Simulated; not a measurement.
Reactions of `F[SiH]1NC1[SiH3]`.

Program: an electronic-structure code. Geometries: PBE0-D4/def2-TZVP. ΔE: electronic, gas phase. CCSD(T)/CBS adds triple-zeta CCSD(T) − MP2 to the extrapolated MP2 energy (def2 sets, frozen cores). Functionals use def2-TZVPP. def2 core potentials past Kr. For Hf, Mg, Sn outer-core shells are correlated without core-valence functions, which leaves a few kJ/mol of doubt a bond. One conformer a species, not always the lowest. Close contacts that the SMILES don't draw, and that count in the energies: H···Al 2.00 Å in `C[SiH]([AlH2])N[SiH3]`.

```csv
reaction,B2PLYP (kJ/mol),MP2/CBS(def2) (kJ/mol),PBE-D4 (kJ/mol),CCSD(T)/CBS(def2) (kJ/mol)
`F[Si@H]1N[C@@H]1[SiH3]` + `CC[SiH2]O` → `CC[SiH2]O[SiH3]` + `F[SiH]1CN1`,-105,-101,-85,-100
`F[Si@H]1N[C@@H]1[SiH3]` + `[CH3][Al]([OH])[SiH3]` → `[CH3][Al]([SiH3])[O][SiH3]` + `F[SiH]1CN1`,-108,-102,-87,-102
`F[Si@H]1N[C@@H]1[SiH3]` + `C[SiH]1CO1` → `[SiH3]C[SiH]1CO1` + `F[SiH]1CN1`,2,3,4,3
`F[Si@H]1N[C@@H]1[SiH3]` + `C[SiH](N)[AlH2]` → `C[SiH]([AlH2])N[SiH3]` + `F[SiH]1CN1`,-66,-70,-67,-69
`F[Si@H]1N[C@@H]1[SiH3]` + `CC(O)(F)CF` → `OC(F)([SiH3])CF` + `C[C@@H]1N[Si@@H]1F`,48,54,44,52
`F[Si@H]1N[C@@H]1[SiH3]` + `[O]1[SiH2][SnH2]1` → `[SiH3]C1N[SiH2]1` + `F[SiH]1[O][SnH2]1`,-13,-13,-16,-13
`F[Si@H]1N[C@@H]1[SiH3]` + `[NH2][Mg][OH]` → `[NH2][Mg][O][SiH3]` + `F[SiH]1CN1`,-123,-118,-102,-119
`F[Si@H]1N[C@@H]1[SiH3]` + `CNCF` → `CN([SiH3])CF` + `F[SiH]1CN1`,-36,-36,-27,-34
`F[Si@H]1N[C@@H]1[SiH3]` + `[F][Hf]([F])([SH])[Cl]` → `[SiH3][C@@H]1N[Si@H]1Cl` + `[F][Hf]([F])([F])[SH]`,22,24,12,24
```

Largest T1 diagnostic: 0.017, for `[O]1[SiH2][SnH2]1`.

Wall-clock times of runs on species here (6 to 15 atoms): PBE-D4/def2-TZVPP single point (23 runs), 0.6 to 7.5 s each on 2 to 4 threads, plus one NVIDIA H100 GPU for 2 of the runs; CCSD(T)/def2-TZVPP single point (23 runs), 3 s to 8.2 min each on 2 to 4 threads, plus one NVIDIA H100 GPU for 3 of the runs. They ran on various AMD EPYC, Arm Neoverse and Intel Xeon processors (where recorded). Some hosts and some GPUs were shared, so the times are rough. The program was a development build.
